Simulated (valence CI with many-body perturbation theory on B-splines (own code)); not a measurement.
Level structure of Fl XLIV

Level of theory: valence CI with perturbative core correlation (CI+MBPT): three valence electrons over a frozen Dirac-Fock core [Xe] 4f14, radial functions for each j: 7 s, 7 p, 8 d, 6 f, 4 g, 1 h, with the one-electron correlation potential Σ1 (screened to all orders), the two-electron term Σ2, the three-electron term Σ3, Breit, model QED; selected single and double excitations, second order for the rest, scaled by the run's own slope (own B-spline code, finite nucleus).

No measured spectrum was set against this ion. As an estimate, large intervals hold to a few tenths of a per cent, small ones and those within an open d or f shell to about a per cent. The list stops below the first excitations out of the core. Only levels of the ground parity were solved; by the run's estimate the other parity begins above the list, which can be wrong where configurations are misplaced. The start configuration was taken from a lighter ion of the sequence.

Levels 1 to 17 of 17, with energies above the lowest level, (5d3/2^3) J=3/2. "Leading %" is the weight of the configuration and term that name the level; weights of strongly mixed levels are sums over their largest components and can fall short, so below about 35 % the name and the second component can differ from the true leading terms, or belong to a minority configuration. In the jj column 3d3/2^4 stands for four electrons in 3d with j = 3/2. Lifetimes count E1, E2, E3, M1 and M2 decay at the calculated energies, and are blank where another channel may lead or the interval is too uncertain; long ones can be off by a factor of two.

| No. | Configuration | Term | J | E (eV) | Leading % | Lifetime | Second component | Leading jj |
| --- | --- | --- | --- | --- | --- | --- | --- | --- |
| 1 | 5d³ | ²D | 3/2 | 0.00 | 42 |  | 39 % 5d³ ⁴F | 5d3/2^3 (100 %) |
| 2 | 5d³ | ⁴F | 5/2 | 42.49 | 79 | 1.15 μs | 19 % 5d³ ²D | 5d3/2^2 5d5/2 (100 %) |
| 3 | 5d³ | ⁴P | 3/2 | 44.20 | 38 | 1.49 μs | 34 % 5d³ ⁴F | 5d3/2^2 5d5/2 (100 %) |
| 4 | 5d³ | ⁴P | 1/2 | 46.10 | 56 | 3.92 μs | 44 % 5d³ ²P | 5d3/2^2 5d5/2 (100 %) |
| 5 | 5d³ | ²H | 9/2 | 46.10 | 50 |  | 40 % 5d³ ²G | 5d3/2^2 5d5/2 (100 %) |
| 6 | 5d³ | ²G | 7/2 | 46.20 | 50 | 319 μs | 26 % 5d³ ⁴F | 5d3/2^2 5d5/2 (99 %) |
| 7 | 5d³ | ²D | 5/2 | 54.10 | 51 | 16.1 μs | 25 % 5d³ ²F | 5d3/2^2 5d5/2 (99 %) |
| 8 | 5d³ | ⁴F | 7/2 | 87.93 | 72 | 681 ns | 25 % 5d³ ²G | 5d3/2 5d5/2^2 (100 %) |
| 9 | 5d³ | ⁴F | 9/2 | 89.84 | 48 | 1.15 μs | 39 % 5d³ ²H | 5d3/2 5d5/2^2 (100 %) |
| 10 | 5d³ | ⁴P | 3/2 | 91.06 | 40 | 628 ns | 36 % 5d³ ²D | 5d3/2 5d5/2^2 (100 %) |
| 11 | 5d³ | ²P | 1/2 | 92.07 | 56 | 920 ns | 44 % 5d³ ⁴P | 5d3/2 5d5/2^2 (100 %) |
| 12 | 5d³ | ⁴P | 5/2 | 92.13 | 49 | 1.07 μs | 29 % 5d³ ²D | 5d3/2 5d5/2^2 (99 %) |
| 13 | 5d³ | ²H | 11/2 | 93.02 | 100 | 3.02 μs |  | 5d3/2 5d5/2^2 (100 %) |
| 14 | 5d³ | ²F | 7/2 | 95.60 | 74 | 2.37 μs | 24 % 5d³ ²G | 5d3/2 5d5/2^2 (100 %) |
| 15 | 5d³ | ²F | 5/2 | 95.69 | 44 | 1.86 μs | 43 % 5d³ ²D | 5d3/2 5d5/2^2 (99 %) |
| 16 | 5d³ | ²D | 3/2 | 102.38 | 85 | 1.40 μs | 11 % 5d³ ²P | 5d3/2 5d5/2^2 (99 %) |
| 17 | 5d³ | ²G | 9/2 | 135.28 | 47 | 605 ns | 42 % 5d³ ⁴F | 5d5/2^3 (100 %) |

The ionisation energy to 5d² ³F2 of the next ion comes out as 1663.3 eV. All 17 levels together are meant to be complete up to 138.01 eV.

The calculation behind this took 60 s of wall time on one thread of Arm Neoverse V1. The host was shared with other jobs.
